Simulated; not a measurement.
Hs IV, configuration [Rn] 5f14 7s(up 0.5, down 0.5) 6d(up 3.25, down 0.75) (fractional occupations, a model configuration). Calculated with a radial shooting solver on a logarithmic mesh with Libxc functionals: scalar-relativistic Kohn-Sham, r2SCAN, spin-polarised, spherical densities, finite nucleus; meta-GGA in the generalised Kohn-Sham scheme; Fermi nuclear charge, rms radius 5.97 fm (estimated from 0.836 A^(1/3) + 0.57 fm).

Radial electron density D(r) = 4 pi r^2 rho(r):

```
   r/bohr * D(r) (the largest magnitude, 223, reaches the edge; | marks zero)
 0.001367 |                 *
 0.001591 |                    *
 0.001853 |                       *
 0.002157 |                          *
 0.002531 |                             *
 0.002946 |                                *
  0.00343 |                                   *
 0.003993 |                                     *
 0.004686 |                                       *
 0.005455 |                                        *
 0.006351 |                                        *
 0.007393 |                                       *
 0.008676 |                                     *
   0.0101 |                                    *
  0.01176 |                                  *
  0.01369 |                                  *
  0.01594 |                                   *
   0.0187 |                                       *
  0.02177 |                                            *
  0.02534 |                                                 *
   0.0295 |                                                     *
  0.03462 |                                                      *
  0.04031 |                                                   *
  0.04693 |                                               *
  0.05463 |                                           *
  0.06411 |                                           *
  0.07463 |                                                *
  0.08688 |                                                     *
   0.1011 |                                                     *
   0.1187 |                                               *
   0.1382 |                                       *
   0.1609 |                                   *
   0.1873 |                                      *
   0.2198 |                                         *
   0.2558 |                                       *
   0.2978 |                              *
   0.3467 |                    *
   0.4037 |                *
   0.4737 |               *
   0.5514 |                *
    0.642 |              *
   0.7474 |          *
    0.877 |       *
    1.021 |     *
    1.189 |   *
    1.384 |  *
    1.624 | *
     1.89 |*
    2.201 |*
    2.562 *
    3.007 *
      3.5 *
    4.075 *
    4.744 *
    5.567 *
     6.48 *
```

D(r) has 5 maxima, at r = 0.00586, 0.0330, 0.0956, 0.225, 0.521 bohr, and minima at 0.0132, 0.0587, 0.163, 0.437 bohr, inside which lie 1.79, 10.60, 30.28, 62.91 electrons.

Cost: the calculation behind this took 0.42 s of wall time on one thread (processor not recorded).
